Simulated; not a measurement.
Effect of the nuclear size on neutral oganesson, [Rn] 5f14 6d10 7s2 7p6. All-electron calculation, Dirac Kohn-Sham, relativistic LDA (MacDonald-Vosko exchange, VWN5 correlation), spin-unpolarised, spherical densities, finite nucleus; Fermi nuclear charge, rms radius 6.14 fm. Program: a radial shooting solver on a logarithmic mesh with Libxc functionals. The rms radius is varied about that value; shifts are against it.

| rms radius (fm) | total energy shift (eV) | density at nucleus (e/bohr^3) | 1s1/2 shift (meV) | 2s1/2 shift (meV) | 6s1/2 shift (meV) | 6p1/2 shift (meV) | 7s1/2 shift (meV) | 7p1/2 shift (meV) | 7p3/2 shift (meV) |
|---|---|---|---|---|---|---|---|---|---|
| 5.4603 | -1020 | 6.737e+07 | -347000 | -79700 | -466 | -87.6 | -81.1 | -10.4 | 3.13 |
| 5.5646 | -861 | 6.602e+07 | -293000 | -67400 | -394 | -74.1 | -68.5 | -8.82 | 2.64 |
| 6.1352 | 0 | 5.947e+07 | 0.000 | 0.000 | 0.000 | 0.000 | 0.000 | 0.000 | 0.000 |
| 6.5279 | 590 | 5.565e+07 | 201000 | 46100 | 269 | 51.0 | 46.8 | 6.07 | -1.82 |
| 7.2334 | 1640 | 4.985e+07 | 561000 | 128000 | 748 | 142 | 130 | 17.0 | -5.08 |

Slopes of the eigenvalues against <r^2> in GHz/fm^2, as finite differences over the two radii next to the reference (eigenvalue slopes, not the field-shift constants of lines): 1s1/2 1.03e+07, 2s1/2 2350000, 6s1/2 13700, 6p1/2 2600, 7s1/2 2390, 7p1/2 309, 7p3/2 -92.6.

Timing: 5 timed runs behind this needed 0.24 to 0.25 s of wall time each (median 0.24 s), on one thread (processor not recorded).
